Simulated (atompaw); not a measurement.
americium (Am) PAW (atompaw): all-electron and pseudo phase curves

* Element: americium
* Generator: atompaw 4.2.0.5
* Type: PAW
* Functional: LDA (PW92)
* Relativity: scalar-relativistic
* Frozen core: [Xe] 4f14 5d10
* Valence charge: 17
* Reference configuration: 5f7 6s2 6p6 6d0 7s2 7p0
* Partial waves: 6s (bound): rc 1.90 bohr; 7s (bound): rc 2.70 bohr; 6p (bound): rc 1.90 bohr; 7p (bound, empty): rc 2.70 bohr; 6d (bound, empty): rc 2.50 bohr; 6d channel at 3.45 Ry: rc 2.50 bohr; 5f (bound): rc 2.70 bohr; 5f channel at 1.25 Ry: rc 2.70 bohr
* Local potential: bessel scheme, radius 2.50 bohr
* Core correction: smooth core density matched at 1.65 bohr
* Augmentation charge: besselshape compensation charge, radius 2.20 bohr; PAW radius 2.70 bohr; waves and projectors: custom polynom gramschmidtortho

The phase is arctan(r·u′/u) with u = r·R(r), unwrapped; energies in Ry, scanned from -6 to 5 Ry. A pole is an energy at which the radial function vanishes at the test radius. The pseudo phase is shifted by a multiple of π to meet the all-electron one at the reference energy, and phase errors are pseudo minus all-electron; the curves can meet again beyond the range given. Levels narrower than the energy grid can be missing from the lists of poles.

```json
{"channel": "s", "radius (bohr)": "2.71", "reference energy (Ry)": "-0.30", "poles, all-electron": "-3.65, 3.65", "poles, pseudo": "-3.65, 3.40", "unbroken range about the reference energy with phases within 0.05 rad": "below 4.8", "phase error 1 Ry above the reference energy (rad)": "-0.007"}
{"channel": "p", "radius (bohr)": "2.71", "reference energy (Ry)": "-0.07", "poles, all-electron": "-1.28", "poles, pseudo": "-1.28", "unbroken range about the reference energy with phases within 0.05 rad": "the whole range", "phase error 1 Ry above the reference energy (rad)": "+0.000"}
{"channel": "d", "radius (bohr)": "2.71", "reference energy (Ry)": "-0.10", "poles, all-electron": "1.47", "poles, pseudo": "1.47", "unbroken range about the reference energy with phases within 0.05 rad": "the whole range", "phase error 1 Ry above the reference energy (rad)": "-0.000"}
{"channel": "f", "radius (bohr)": "2.71", "reference energy (Ry)": "-0.20", "poles, all-electron": "-0.05", "poles, pseudo": "-0.04", "unbroken range about the reference energy with phases within 0.05 rad": "below 2.0", "phase error 1 Ry above the reference energy (rad)": "+0.001"}
```

Phases in the f channel:

```tsv
E (Ry)	all-electron	pseudo
-6.00	1.427	1.432
-5.76	1.424	1.430
-5.52	1.421	1.427
-5.28	1.418	1.424
-5.04	1.415	1.421
-4.80	1.411	1.417
-4.56	1.408	1.414
-4.32	1.404	1.410
-4.08	1.399	1.406
-3.84	1.395	1.401
-3.60	1.390	1.396
-3.36	1.384	1.391
-3.12	1.378	1.385
-2.88	1.371	1.378
-2.64	1.364	1.371
-2.40	1.355	1.362
-2.16	1.345	1.352
-1.92	1.333	1.340
-1.68	1.319	1.326
-1.44	1.301	1.308
-1.20	1.277	1.284
-0.96	1.241	1.249
-0.72	1.178	1.186
-0.48	1.002	1.011
-0.24	-0.716	-0.714
0.00	-1.624	-1.622
0.24	-1.759	-1.756
0.48	-1.830	-1.828
0.72	-1.890	-1.888
0.96	-1.954	-1.954
1.20	-2.034	-2.034
1.44	-2.146	-2.145
1.68	-2.318	-2.311
1.92	-2.607	-2.577
2.16	-3.074	-2.987
2.40	-3.614	-3.477
2.64	-4.002	-3.867
2.88	-4.231	-4.114
3.12	-4.370	-4.268
3.36	-4.462	-4.368
3.60	-4.526	-4.438
3.84	-4.574	-4.489
4.08	-4.612	-4.529
4.32	-4.643	-4.559
4.56	-4.669	-4.584
4.80	-4.691	-4.605
```

The atompaw run behind this needed 11 s (wall time) on one thread (processor not recorded).
